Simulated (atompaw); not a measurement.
# Building the PAW (atompaw) potential for californium (PBE, scalar-relativistic).

atompaw 4.2.0.5 input, output lines left out:

```
Cf 98
GGA-PBE scalarrelativistic loggrid 2001 logderivrange -4 5 226
7 7 6 5 0 0
7 0 1
7 1 0
6 2 0
5 3 10
0 0 0
c
c
c
c
c
c
v
c
c
c
c
v
v
c
c
c
v
c
v
3
3.00 2.80 2.35 2.50
y
2.6
n
n
y
0.5
n
y
2.05
n
custom polynom2 7 10 vanderbiltortho besselshape
4 0 vpsmatchnc
2.70
3.00
1.80
2.55
3.00
3.00
1.00
1.00
```

Poles of the logarithmic derivatives, all-electron (AE) and pseudo (PS). s: poles at 1.5 (AE) and 1.5 (PS) Ry. p: poles at -2.1, 3.4 (AE) and -2.1, 0.5 (PS) Ry. d: poles at 0.4 (AE) and 0.4, 2.7 (PS) Ry. f: poles at -0.7, 3.4 (AE) and -0.7, 3.4 (PS) Ry. Test radius 3.01 bohr.

- Ghost test: ghost state, extra bound levels that the all-electron valence spectrum of the same l lacks: s at -259.3 eV (other channels not judged); a true bound ghost makes a file unfit for plane-wave use (spherical-Bessel basis up to 400 Ry, 20 bohr box)
- Lowest eigenvalue of the overlap operator: 0.24 (s channel)
- Overlap eigenvalues printed by atompaw (projector basis): 0.0556, 0.0817, 0.331, 7.52, 25.7, 101, 1.42e+03, 1.53e+04
- Share of each valence orbital outside the PAW sphere: 7s 66 %, 6p 2 %, 7p 91 %, 6d 43 %, 5f 2 %

Run time: the atompaw run behind this took 7 s (wall time) on one thread (processor not recorded).
